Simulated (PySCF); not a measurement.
Series GeXY, Y = amino, computed as singlets and as triplets. Gas-phase values, no solvent. One relaxed conformer stands for each flexible species; it need not be the lowest. Strings in code marks are SMILES.

The HOMO from two functionals at the same geometries (PBE0-D3(BJ)/def2-TZVP), both in PySCF: PBE-D3(BJ)/def2-TZVP and PBE0-D3(BJ)/def2-TZVP. 

```csv
species,PBE-D3(BJ)/def2-TZVP (eV),PBE0-D3(BJ)/def2-TZVP (eV)
"X = amino, multiplicity 1 (`[NH2][Ge][NH2]` (lower singlet))",-5.55,-6.80
"X = silyl, multiplicity 1 (`[NH2][Ge][SiH3]` (lower singlet))",-5.21,-6.18
"X = cyano, multiplicity 1 (`N#[C][Ge][NH2]` (lower singlet))",-6.78,-7.95
"X = boryl, multiplicity 1 (`[BH2][Ge][NH2]` (lower singlet))",-4.92,-5.91
"X = mercapto, multiplicity 1 (`[Ge]([SH])[NH2]` (lower singlet))",-5.89,-6.94
"X = vinyl, multiplicity 1 (`C=[CH][Ge][NH2]` (lower singlet))",-5.32,-6.40
"X = formyl, multiplicity 1 (`[NH2][Ge][CH]=O` (lower singlet))",-4.88,-6.09
"X = isocyano, multiplicity 1 (`[C-]#[N+][Ge][NH2]` (lower singlet))",-6.60,-7.93
"X = AlH2, multiplicity 1 (`[NH2][Ge][AlH2]` (lower singlet))",-4.73,-5.65
"X = H, multiplicity 1 (`[GeH][NH2]` (lower singlet))",-5.46,-6.54
```

Over these rows, drawn at random from the members with no instability flagged (it was tested for open shells, ions and some series alone), PBE minus PBE0-D3(BJ): mean +1.10 eV, from +0.92 eV to +1.32 eV.
